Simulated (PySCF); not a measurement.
Deuteron quadrupole couplings in `C=C(Cl)[C@H]1C[SiH2]C[SiH2]1`

Species: C₅H₁₁ClSi₂.
Cartesian coordinates in Å at the GFN2-xTB level; atoms count from 1:
```xyz
19
C5H11ClSi2 angstrom
C      2.8452   -0.5420   -0.1306
C      1.6735   -1.1419   -0.2449
Cl     1.5915   -2.6677   -1.0879
C      0.3371   -0.6860    0.2057
C      0.3449    0.6413    0.9652
Si    -1.4532    1.2450    1.1482
C     -2.1443    0.6745   -0.5361
Si    -0.8849   -0.5495   -1.2784
H      2.9443    0.3961    0.3841
H      3.7441   -0.9695   -0.5377
H     -0.0650   -1.4616    0.8682
H      0.9029    1.3793    0.3860
H      0.8625    0.5348    1.9191
H     -2.1292    0.5674    2.2614
H     -1.5131    2.6968    1.3439
H     -3.1215    0.2117   -0.4256
H     -2.2903    1.5197   -1.2041
H     -1.4716   -1.8491   -1.6062
H     -0.1828    0.0098   -2.4378
```

Level: PBE0/pcSseg-1 (PySCF, non-relativistic); Q(2H) = 0.00286 b; rigid geometry, the same for H and D, with no vibrational averaging.

Question: Rank these positions by the coupling χzz of a deuteron there, largest first.
A. H11 (methine hydrogen)
B. H12 (methylene hydrogen)
C. H9 (vinylic hydrogen)
D. H16 (methylene hydrogen)
E. H18 (Si–H hydrogen)

Answer: C (230 kHz), D (221 kHz), B (208 kHz), A (200 kHz), E (110 kHz).

Question: What are Vzz, η and χzz (234.96 MHz × Q × Vzz) at all hydrogens?

Answer: 
| atom | bonded to | bond length (Å) | Vzz (au) | η | χzz (kHz) |
| --- | --- | --- | --- | --- | --- |
| H9 | C1 | 1.075 | 0.3418 | 0.07 | 230 |
| H10 | C1 | 1.075 | 0.3385 | 0.06 | 227 |
| H11 | C4 | 1.096 | 0.2980 | 0.07 | 200 |
| H12 | C5 | 1.091 | 0.3101 | 0.03 | 208 |
| H13 | C5 | 1.090 | 0.3145 | 0.03 | 211 |
| H14 | Si6 | 1.468 | 0.1600 | 0.00 | 108 |
| H15 | Si6 | 1.466 | 0.1609 | 0.00 | 108 |
| H16 | C7 | 1.087 | 0.3289 | 0.02 | 221 |
| H17 | C7 | 1.087 | 0.3284 | 0.02 | 221 |
| H18 | Si8 | 1.463 | 0.1633 | 0.01 | 110 |
| H19 | Si8 | 1.466 | 0.1612 | 0.00 | 108 |

Question: Average by the element that carries the hydrogen.

Answer: on C: 217 kHz over 7 positions, mean bond length 1.086 Å; on Si: 108 kHz over 4 positions, mean bond length 1.466 Å.

Question: How does χzz go with the bond length over the 7 C–H bonds?

Answer: A straight-line fit has a slope of -12.3 kHz for each 0.01 Å, with a correlation coefficient of -0.94, over lengths from 1.075 to 1.096 Å. The longer bonds have the smaller couplings here.

Question: Give the 2H NMR doublet splittings at H19 for a magnetic field along the z, y and x axes of the gradient: 3χ/2, 3χ(1 + η)/4, 3χ(1 − η)/4.

Answer: With |χ| = 108.3 kHz and η = 0.004: 163, 82 and 81 kHz, to first order and without motion.

The structure is a single GFN2-xTB conformer in the gas phase; no vibrational or solvent corrections. GFN2-xTB bond lengths can be off by several hundredths of an ångström, more for odd bonds, and the gradients follow them. With a basis this small, the couplings can be 20 % off.

These values come from a run that also computed NMR shieldings. On one thread of an Arm Neoverse N1, shared host with 64 logical CPUs at a one-minute load of 59, this took 94 s of wall time (with the writing of density and orbital grids) and 1.0 GiB of memory at its peak.
